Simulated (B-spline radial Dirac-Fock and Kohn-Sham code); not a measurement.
## Subshell photoionisation cross sections of Th²⁺ against photon energy

System: the Th²⁺ ion, [Rn] 5f1 6d1.

Model: the independent-particle Dirac-Slater model, thresholds from Dirac-Fock. Program: a radial finite-basis atomic code. Values are in kb; a dash marks an energy below the computed threshold. Values for outer subshells far above threshold carry numerical ripple of a few per cent.

| hν (eV) | 2p1/2 | 3p1/2 | 4s | 5s | 6d3/2 |
| --- | --- | --- | --- | --- | --- |
| 203 | – | – | – | – | 1.65 |
| 240 | – | – | – | – | 1.32 |
| 710 | – | – | – | 26.6 | 0.799 |
| 1253.6 | – | – | – | 12.6 | 0.400 |
| 2000 | – | – | 19.9 | 6.18 | 0.187 |
| 5200 | – | 20.1 | 4.86 | 1.29 | 0.0234 |
| 6000 | – | 16.8 | 3.82 | 1.01 | 0.0163 |
| 7900 | – | 11.1 | 2.39 | 0.621 | 0.00781 |
| 8047.8 | – | 10.8 | 2.31 | 0.601 | 0.00742 |
| 12000 | – | 5.23 | 1.11 | 0.283 | 0.00232 |
| 17479.3 | – | 2.39 | 0.536 | 0.136 | 0.000722 |
| 19800 | 10.3 | 1.81 | 0.419 | 0.106 | 0.000483 |
| 22162.9 | 7.90 | 1.40 | 0.334 | 0.0848 | 0.000333 |
| 40000 | 1.69 | 0.333 | 0.0962 | 0.0242 | 4.36e-05 |
| 53600 | 0.755 | 0.156 | 0.0505 | 0.0127 | 1.53e-05 |

At 53600 eV the multipoles beyond E1 give 14.0 % of 2p1/2, 13.3 % of 3p1/2, 2.7 % of 4s, 2.8 % of 5s, 32.3 % of 6d3/2.
